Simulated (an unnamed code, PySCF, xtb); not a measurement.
Gas-phase reaction R1 + 2 R2 + R3 + 3 R4 → 6 P1 + P2, each structure at its B3LYP-D3(BJ)/def2-SVP stationary point, reached from a drawn start (curvature not checked).
R1: CH4 (SMILES C), charge 0, multiplicity 1.
P1, H2 (SMILES [H][H]) (charge 0, multiplicity 1):
```xyz
2

H      0.0000     0.0000     0.3804
H      0.0000     0.0000    -0.3804
```
R2: H2O (SMILES O), charge 0, multiplicity 1.
R3, HCl (SMILES Cl) (charge 0, multiplicity 1):
```xyz
2

Cl     0.0000     0.0000     0.6448
H      0.0000     0.0000    -0.6448
```
R4, SiH4 (SMILES [SiH4]) (charge 0, multiplicity 1, Z-matrix in Å and degrees):
```
Si
H 1 1.4905
H 1 1.4905 2 109.47
H 1 1.4905 2 109.47 3 120.00
H 1 1.4905 2 109.47 3 -120.00
```
P2, CH9ClO2Si3 (SMILES C[Si](Cl)(O[SiH3])O[SiH3]) (charge 0, multiplicity 1):
```xyz
16

Si    -0.08995    -0.81411    -0.33635
O     -1.39911     0.03998     0.17747
Si    -2.05003     1.57610     0.21591
O      1.27956    -0.22916     0.36890
Si     2.32948     1.06306     0.24267
C     -0.30287    -2.61087     0.03324
Cl     0.09911    -0.49203    -2.38939
H     -3.51470     1.45041     0.43809
H     -1.78654     2.27512    -1.07277
H     -1.44079     2.35164     1.33282
H      3.04608     1.19508     1.53833
H      1.56321     2.31265    -0.03454
H      3.30813     0.82703    -0.85336
H     -0.38343    -2.76231     1.12113
H     -1.21657    -2.99674    -0.44320
H      0.55842    -3.18574    -0.33875
```

P less R. No zero-point or thermal terms. One arrangement of each flexible species, with no search for the lowest.

Frozen-core correlation throughout. CBS(a, b) extrapolates the correlation energy as X⁻³ and adds the Hartree–Fock energy of set b.

Programs: unnamed code (Gaussian basis) for Hartree–Fock, density functionals and correlated methods; PySCF for the D3/D4 terms; xtb for the GFN methods. No computed number here is a measurement.

The comparison value is -4.130 eV (MP2/CBS(cc-pV(T+d)Z, cc-pV(Q+d)Z) + ΔCCSD(T)/cc-pV(D+d)Z). It is a level with limits of its own, not the exact answer.

Task: Order these levels by how close they come to the comparison value for the reaction energy, closest first: PBE-D4/def2-TZVPP, PBE0-D4/def2-TZVPP, GFN2-xTB, PBE0-D3(BJ)/def2-TZVPP, HF/cc-pV(T+d)Z. Give each level's value less the comparison value.

Result: PBE-D4/def2-TZVPP (0.246 eV), PBE0-D4/def2-TZVPP (0.288 eV), PBE0-D3(BJ)/def2-TZVPP (0.325 eV), HF/cc-pV(T+d)Z (0.552 eV), GFN2-xTB (1.451 eV)

The unnamed code is a program for electronic structure.
